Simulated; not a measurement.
Pr(CH2SiH3)3 (C3H15PrSi3), 22 atoms. Hardware: 4 threads of Intel Xeon on a shared host.

In the def2 sets Pr takes a core potential; there is no spin–orbit coupling. Correlated methods freeze 22 core orbitals; core or outer-core shells of Pr are correlated, in sets that lack core-valence functions. With an open 4f shell the SCF may have ended on a state above the lowest.

Problem. How many basis functions does each of these runs have, and roughly what does it cost? PBE-D4/def2-SVP, charge 0 triplet, energy with a search over starts; PBE-D4/def2-TZVP, charge 0 triplet, energy and forces, from earlier orbitals; MP2/def2-SVP, charge 0 triplet, energy, from earlier orbitals; PBE0-D4/def2-TZVP, charge 0 triplet, energy, from earlier orbitals; r2SCAN-D4/def2-TZVP, charge 0 triplet, energy and forces, from earlier orbitals; PBE-D4/def2-SVP, charge 0 triplet, energy, from earlier orbitals; revPBE-D4/def2-TZVP, charge 0 triplet, energy, from earlier orbitals; r2SCANh-D4/def2-TZVP, charge 0 triplet, energy, from earlier orbitals; PBE0-D4/def2-SVP, charge 0 triplet, energy, from earlier orbitals; r2SCAN-D4/def2-SVP, charge 0 triplet, relaxation, 31 steps.

Solution. Other jobs shared the machine, so times can vary by a factor of up to 3.

| run | functions | fitting or Cholesky vectors | wall time | peak host memory (GiB) |
| --- | --- | --- | --- | --- |
| PBE-D4/def2-SVP, charge 0 triplet, energy, from earlier orbitals | 249 | 2598 | 58 s | 1.3 |
| revPBE-D4/def2-TZVP, charge 0 triplet, energy, from earlier orbitals | 387 | 2735 | 2.8 min | 2.6 |
| PBE-D4/def2-TZVP, charge 0 triplet, energy and forces, from earlier orbitals | 387 | 2735 | 2.8 min | 2.6 |
| PBE0-D4/def2-SVP, charge 0 triplet, energy, from earlier orbitals | 249 | 2404 | 3.4 min | 1.9 |
| PBE-D4/def2-SVP, charge 0 triplet, energy with a search over starts | 249 | 2598 | 3.7 min | 1.4 |
| MP2/def2-SVP, charge 0 triplet, energy, from earlier orbitals | 249 | 2404 | 4.5 min | 1.7 |
| r2SCANh-D4/def2-TZVP, charge 0 triplet, energy, from earlier orbitals | 387 | 2747 | 7.4 min | 3.1 |
| PBE0-D4/def2-TZVP, charge 0 triplet, energy, from earlier orbitals | 387 | 2747 | 7.7 min | 3.2 |
| r2SCAN-D4/def2-TZVP, charge 0 triplet, energy and forces, from earlier orbitals | 387 | 2735 | 8.8 min | 2.9 |
| r2SCAN-D4/def2-SVP, charge 0 triplet, relaxation, 31 steps | 249 | 2598 | 74 min | 1.6 |
